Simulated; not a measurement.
All-electron atom: Pb IV in [Xe] 4f14 5d10 6s1.

Method: scalar-relativistic Kohn-Sham, LDA (Slater exchange, Perdew-Wang correlation), spin-polarised, spherical densities, finite nucleus; open shells are filled with parallel spins first (spin-orbit coupling, left out, can overturn this in heavy ions); Fermi nuclear charge, rms radius 5.5012 fm; computed with a radial shooting solver on a logarithmic mesh with Libxc functionals.

Energy parts (eV):
| part | energy |
|---|---|
| total | -567708.77 |
| kinetic | 641016.08 |
| electron-nucleus | -1414967.75 |
| Hartree | 216429.52 |
| exchange-correlation | -10186.61 |

Orbitals (lengths in bohr, moments of r in powers of bohr; <r^-3> diverges for s and p1/2):
| orbital | occ. | eigenvalue (eV) | <r^-3> | <r^2> | <r^4> | <r> |
|---|---|---|---|---|---|---|
| 1s up | 1 | -88034.16 | - | 0.0003579 | 3.545e-07 | 0.01607 |
| 1s down | 1 | -88034.12 | - | 0.0003579 | 3.545e-07 | 0.01607 |
| 2s up | 1 | -15772.58 | - | 0.005428 | 0.00005115 | 0.06766 |
| 2s down | 1 | -15772.57 | - | 0.005428 | 0.00005115 | 0.06766 |
| 2p up | 3 | -13545.22 | 29530 | 0.004620 | 0.00004238 | 0.06145 |
| 2p down | 3 | -13545.20 | 29530 | 0.004620 | 0.00004238 | 0.06145 |
| 3s up | 1 | -3807.977 | - | 0.03492 | 0.001836 | 0.1747 |
| 3s down | 1 | -3807.958 | - | 0.03492 | 0.001836 | 0.1747 |
| 3p up | 3 | -3168.963 | 6849 | 0.03615 | 0.002046 | 0.1765 |
| 3p down | 3 | -3168.944 | 6849 | 0.03615 | 0.002046 | 0.1765 |
| 3d up | 5 | -2514.278 | 832.4 | 0.02994 | 0.001570 | 0.1600 |
| 3d down | 5 | -2514.261 | 832.4 | 0.02994 | 0.001570 | 0.1600 |
| 4s up | 1 | -883.6819 | - | 0.1669 | 0.04013 | 0.3846 |
| 4s down | 1 | -883.6523 | - | 0.1669 | 0.04012 | 0.3846 |
| 4p up | 3 | -674.0856 | 1687 | 0.1912 | 0.05391 | 0.4103 |
| 4p down | 3 | -674.0523 | 1687 | 0.1912 | 0.05390 | 0.4103 |
| 4d up | 5 | -430.8946 | 181.2 | 0.2146 | 0.07246 | 0.4312 |
| 4d down | 5 | -430.8573 | 181.2 | 0.2146 | 0.07245 | 0.4312 |
| 5s up | 1 | -173.1538 | - | 0.8148 | 0.9553 | 0.8527 |
| 5s down | 1 | -173.0766 | - | 0.8141 | 0.9530 | 0.8524 |
| 4f up | 7 | -162.1931 | 36.74 | 0.2467 | 0.1190 | 0.4539 |
| 4f down | 7 | -162.1527 | 36.74 | 0.2466 | 0.1189 | 0.4538 |
| 5p up | 3 | -114.8040 | 316.5 | 1.074 | 1.714 | 0.9756 |
| 5p down | 3 | -114.6834 | 317.1 | 1.071 | 1.702 | 0.9745 |
| 5d up | 5 | -49.8458 | 21.83 | 1.894 | 5.947 | 1.281 |
| 5d down | 5 | -49.5057 | 22.10 | 1.872 | 5.792 | 1.274 |
| 6s up | 1 | -38.3632 | - | 4.846 | 33.80 | 2.085 |
| 6s down | 0 | -37.4725 | - | 4.850 | 34.05 | 2.084 |

The highest occupied level is 6s up at -38.363 eV. The spin density at the nucleus is 332.6 e/bohr^3 (1s 1.0, 2s 0.3, 3s 0.1, 4s -0.2, 5s -0.8, 6s 332.2). Summed over all electrons, <r^2> = 39.44 bohr^2, which gives a Langevin (diamagnetic) susceptibility term of -31.2 x 10^-6 cm^3/mol. The density falls to 0.001 e/bohr^3 at r = 3.37 bohr. Spin moment in Bohr magnetons: 1. For comparison, the ionisation energy in NIST's Atomic Spectra Database is 42.333 eV (measured). In exact Kohn-Sham theory the highest level is minus the ionisation energy, but local and semilocal functionals leave it too shallow, through self-interaction and a potential that decays too fast; potentials with the right tail come closer. The electron density at the nucleus is 2.943e+06 e/bohr^3 (large components only).

Timing: the run behind this needed 0.27 s (wall time) on one thread (processor not recorded).
